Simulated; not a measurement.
Reaction (ligand exchange at the Si–N bond): `N[SiH2][CH2][AlH2]` + H–F → `F[SiH2][CH2][AlH2]` + NH₃

Isolated molecules relaxed with PBE0-D4/def2-TZVP; ΔE leaves out vibrations. CBS: MP2 limit from def2 TZ/QZ plus the TZ coupled-cluster correction, frozen cores. This one scheme is used for every species. DFT in def2-TZVPP. B3LYP here is the variant with VWN-RPA as its local correlation; programs differ in this. HSE06 is defined as in plane-wave codes. One conformer a species, not always the lowest.

| level | ΔE (kcal/mol) | difference from CCSD(T)/CBS |
| --- | --- | --- |
| LDA (SPW92) | -20.1 | 1.6 |
| PBE-D4 | -20.9 | 0.8 |
| BLYP-D4 | -22.5 | -0.8 |
| r2SCAN-D4 | -22.8 | -1.1 |
| B97M-V | -23.8 | -2.1 |
| PBE0-D4 | -20.8 | 0.9 |
| r2SCANh-D4 | -22.6 | -0.9 |
| r2SCAN0-D4 | -22.2 | -0.5 |
| HSE06-D4 | -20.7 | 1.0 |
| BHLYP-D4 | -23.1 | -1.4 |
| CAM-B3LYP-D4 | -23.1 | -1.4 |
| ωB97X-V | -22.6 | -0.9 |
| ωB97M-V | -22.3 | -0.6 |
| B2PLYP | -23.3 | -1.6 |
| PBE-QIDH | -21.4 | 0.3 |
| PBE | -21.9 | -0.2 |
| revPBE | -22.4 | -0.7 |
| BLYP | -24.5 | -2.8 |
| r2SCAN | -23.1 | -1.4 |
| PBE0 | -21.6 | 0.1 |
| B3LYP | -24.0 | -2.3 |
| r2SCANh | -22.9 | -1.2 |
| r2SCAN0 | -22.5 | -0.8 |
| HSE06 | -21.5 | 0.2 |
| BHLYP | -24.2 | -2.5 |
| LC-ωPBE | -22.0 | -0.3 |
| RPA@PBE/def2-TZVPP | -22.2 | -0.5 |
| HF/def2-SVP | -23.4 | -1.7 |
| MP2/def2-SVP | -21.4 | 0.3 |
| CCSD/def2-SVP | -22.0 | -0.3 |
| CCSD(T)/def2-SVP | -21.7 | 0.0 |
| HF/def2-TZVPP | -25.3 | -3.6 |
| MP2/def2-TZVPP | -21.2 | 0.5 |
| SCS-MP2/def2-TZVPP | -22.3 | -0.6 |
| CCSD/def2-TZVPP | -22.2 | -0.5 |
| CCSD(T)/def2-TZVPP | -21.7 | 0.0 |
| HF/def2-QZVPP | -25.6 | -3.9 |
| HF/CBS(def2) | -25.7 | -4.0 |
| MP2/CBS(def2) | -21.2 | 0.5 |
| CCSD/CBS(def2) | -22.1 | -0.4 |
| CCSD(T)/CBS | -21.7 | 0 |

(1) What do rigid-rotor, harmonic-oscillator terms from PBE0-D4/def2-TZVP frequencies (298.15 K, 1 bar) make of the CCSD(T)/CBS value? (Best estimate.)

Largest T1 diagnostic among the species: 0.011.

Answers

(1) Computed: ΔZPE = +1.3 kcal/mol, ΔH = -20.7 kcal/mol, ΔS = 2 J/(mol·K), ΔG = -20.8 kcal/mol. Modes under 50 cm⁻¹ make the entropy rough.

The D4 term adds +1.5 kcal/mol with B3LYP and +0.8 kcal/mol with PBE0; it sums over pairs of atoms, weighted by their polarisabilities, and B3LYP, whose exchange is more repulsive, gets the larger term. Leaving LDA and LC-ωPBE aside and taking each functional with its dispersion term where it has one, the values, not all of them listed here, spread over 3.8 kcal/mol, from B97M-V to revPBE-D4. LDA lies +1.8 kcal/mol from PBE without D4. In def2-TZVPP, CCSD(T) changes the Hartree–Fock value by +3.6 kcal/mol (the triples alone add +0.5 kcal/mol) and MP2 changes it by +4.1 kcal/mol.

CCSD(T)/CBS has its own doubt, a few kJ/mol and more with outer-core shells, so smaller differences from it don't rank the levels.

Wall-clock times of runs on species here (2 to 12 atoms): revPBE-D4/def2-TZVPP single point (4 runs), 0.15 to 3.1 s each; PBE-D4/def2-TZVPP single point (4 runs), 0.2 to 3.8 s each; B3LYP-D4/def2-TZVPP single point (4 runs), 0.25 to 7 s each; r2SCANh-D4/def2-TZVPP single point (4 runs), 0.45 to 8 s each; wB97M-V/def2-TZVPP single point (4 runs), 0.55 to 18 s each; PBE0-D4/def2-TZVP vibrational analysis (4 runs), 1.2 s to 2.9 min each. They ran on 2 to 4 threads of AMD EPYC 7R13 or Arm Neoverse V1 (where recorded). Some hosts were shared with other jobs. The program was a development build.
